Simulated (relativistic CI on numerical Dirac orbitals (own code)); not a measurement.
Fm5+: computed level list

Method of calculation: Dirac-Coulomb-Breit CI, KLI orbitals optimised for each configuration, model QED (radiative potential, 1s self-energy scaled to tabulated hydrogen-like ionisation energies), valence Slater integrals scaled by 0.7 (own radial code, finite nucleus).

CI space (outside the closed core [Rn]): 5f9.

The lowest level is 5f9 6H°_15/2, with 56 % of that term; Hund's rules for 5f9 give 6H° with J = 15/2, in agreement.

```csv
No.,Configuration,Term,J,E (eV),%,Landé g,jj configuration (%)
1,5f9,6H°,15/2,0.0000,56,1.255,5f7/2^3 (76)
2,5f9,4F°,9/2,0.8505,42,1.260,5f7/2^3 (83)
3,5f9,4G°,11/2,0.9779,37,1.277,5f7/2^3 (71)
4,5f9,6H°,13/2,1.4656,75,1.237,5f5/2^5 5f7/2^4 (81)
5,5f9,4D°,3/2,1.5462,31,1.191,5f7/2^3 (87)
6,5f9,6F°,11/2,1.9860,41,1.302,5f5/2^5 5f7/2^4 (75)
7,5f9,6H°,15/2,2.1470,27,1.098,5f5/2^5 5f7/2^4 (69)
8,5f9,6F°,7/2,2.1480,48,1.296,5f5/2^5 5f7/2^4 (55)
9,5f9,6H°,9/2,2.1627,35,1.174,5f5/2^5 5f7/2^4 (78)
10,5f9,4G°,5/2,2.2315,19,0.954,5f7/2^3 (59)
11,5f9,4G°,7/2,2.2464,32,0.989,5f5/2^5 5f7/2^4 (66)
12,5f9,4D°,1/2,2.6364,46,-0.058,5f5/2^5 5f7/2^4 (87)
13,5f9,6F°,5/2,2.6544,44,1.185,5f5/2^5 5f7/2^4 (75)
14,5f9,4K°,17/2,2.8114,47,1.106,5f5/2^5 5f7/2^4 (99)
15,5f9,4M°,21/2,2.9511,68,1.108,5f5/2^5 5f7/2^4 (92)
16,5f9,4L°,19/2,3.0053,52,1.105,5f5/2^5 5f7/2^4 (94)
17,5f9,4P°,5/2,3.2119,30,1.191,5f5/2^5 5f7/2^4 (61)
18,5f9,4H°,13/2,3.2854,24,1.072,5f5/2^5 5f7/2^4 (84)
19,5f9,2H°,11/2,3.4520,27,1.083,5f5/2^5 5f7/2^4 (47)
20,5f9,6H°,9/2,3.4527,22,1.072,5f5/2^5 5f7/2^4 (53)
21,5f9,4P°,3/2,3.5331,31,1.474,5f5/2^5 5f7/2^4 (69)
22,5f9,4G°,11/2,3.5674,38,1.157,5f5/2^4 5f7/2^5 (59)
23,5f9,4D°,7/2,3.5736,31,1.339,5f5/2^5 5f7/2^4 (50)
24,5f9,2K°,15/2,3.8101,28,1.047,5f5/2^5 5f7/2^4 (84)
25,5f9,4F°,9/2,3.8412,30,1.167,5f5/2^4 5f7/2^5 (59)
26,5f9,2H°,9/2,3.9271,24,1.013,5f5/2^5 5f7/2^4 (74)
27,5f9,4F°,3/2,4.0354,49,0.707,5f5/2^5 5f7/2^4 (70)
28,5f9,4G°,7/2,4.0765,35,1.003,5f5/2^5 5f7/2^4 (76)
29,5f9,4F°,5/2,4.1576,33,0.904,5f5/2^5 5f7/2^4 (77)
30,5f9,4H°,11/2,4.2810,33,1.124,5f5/2^5 5f7/2^4 (61)
31,5f9,4I°,15/2,4.2985,32,1.052,5f5/2^4 5f7/2^5 (85)
32,5f9,2I°,13/2,4.4005,30,1.066,5f5/2^5 5f7/2^4 (58)
33,5f9,4D°,5/2,4.4307,25,1.169,5f5/2^4 5f7/2^5 (67)
34,5f9,2F°,7/2,4.4535,43,1.165,5f5/2^4 5f7/2^5 (64)
35,5f9,6F°,3/2,4.4997,28,1.159,5f5/2^4 5f7/2^5 (53)
36,5f9,4M°,17/2,4.5476,44,1.038,5f5/2^4 5f7/2^5 (66)
37,5f9,4H°,13/2,4.6592,32,1.107,5f5/2^5 5f7/2^4 (54)
38,5f9,4L°,17/2,4.7352,41,1.081,5f5/2^4 5f7/2^5 (77)
39,5f9,4M°,19/2,4.7430,68,1.077,5f5/2^4 5f7/2^5 (95)
40,5f9,6P°,5/2,4.8444,32,1.161,5f5/2^4 5f7/2^5 (61)
41,5f9,4P°,1/2,4.8486,64,1.573,5f5/2^4 5f7/2^5 (78)
42,5f9,6P°,7/2,4.8649,41,1.408,5f5/2^4 5f7/2^5 (69)
43,5f9,4I°,11/2,4.8676,24,1.090,5f5/2^4 5f7/2^5 (57)
44,5f9,4G°,9/2,4.9569,28,1.039,5f5/2^5 5f7/2^4 (50)
45,5f9,4I°,13/2,5.1065,27,1.003,5f5/2^5 5f7/2^4 (51)
```

Energies count from the lowest computed level; ° marks odd parity. Filled j subshells are mostly left out of the jj labels.

The mean weight of the leading LS term, summed over parents, in these 45 levels is 38 %, and that of the leading jj configuration (from the same eigenvectors) 70 %, so jj coupling describes them better and the LS labels are nominal.

One configuration and one scale for all Slater integrals: terms of lower spin can come out thousands of cm⁻¹ low, and their order can be wrong.

LS names give the leading component of a level, which can be under half, so a name can repeat, a term be missing and a line seem to break the LS rules.

The run behind this took 0.35 s (wall time) on one thread (processor not recorded).
